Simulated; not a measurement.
Results of a calculation; reference values are marked as such.
Species: Ce3+. Configuration: [Xe] 4f1. Level of theory: Dirac Kohn-Sham, PBE, spin-unpolarised, spherical densities, point nucleus; open shells are shared between the two j in proportion to 2j + 1; speed of light set to 411.108 atomic units (3 times the physical value, a model run) (a radial shooting solver on a logarithmic mesh with Libxc functionals).

Radial electron density D(r) = 4 pi r^2 rho(r):

```
   r/bohr * D(r) (the largest magnitude, 97.6, reaches the edge; | marks zero)
 0.001515 | *
 0.001736 |  *
 0.001989 |  *
 0.002297 |   *
 0.002632 |    *
 0.003015 |      *
 0.003482 |       *
 0.003989 |         *
 0.004607 |            *
 0.005278 |              *
 0.006047 |                 *
 0.006984 |                     *
 0.008001 |                        *
 0.009167 |                            *
  0.01059 |                                *
  0.01213 |                                   *
  0.01401 |                                      *
  0.01605 |                                        *
  0.01839 |                                         *
  0.02123 |                                        *
  0.02433 |                                       *
   0.0281 |                                      *
  0.03219 |                                    *
  0.03688 |                                    *
  0.04259 |                                      *
  0.04879 |                                         *
   0.0559 |                                              *
  0.06456 |                                                   *
  0.07397 |                                                      *
  0.08542 |                                                      *
  0.09787 |                                                   *
   0.1121 |                                              *
   0.1295 |                                          *
   0.1484 |                                         *
     0.17 |                                          *
   0.1963 |                                              *
   0.2249 |                                               *
   0.2597 |                                           *
   0.2976 |                                  *
   0.3409 |                         *
   0.3937 |                  *
   0.4511 |                *
   0.5209 |                  *
   0.5968 |                    *
   0.6838 |                  *
   0.7897 |              *
   0.9047 |          *
    1.036 |      *
    1.197 |    *
    1.371 |    *
    1.584 |   *
    1.815 |  *
    2.079 | *
    2.401 |*
    2.751 |*
    3.151 *
     3.64 *
     4.17 *
    4.816 *
    5.517 *
```

D(r) has 4 maxima, at r = 0.0190, 0.0801, 0.218, 0.602 bohr, and minima at 0.0351, 0.146, 0.440 bohr, inside which lie 1.99, 11.34, 29.01 electrons.

Timing: the calculation behind this took 0.15 s (wall time) on one thread (processor not recorded).
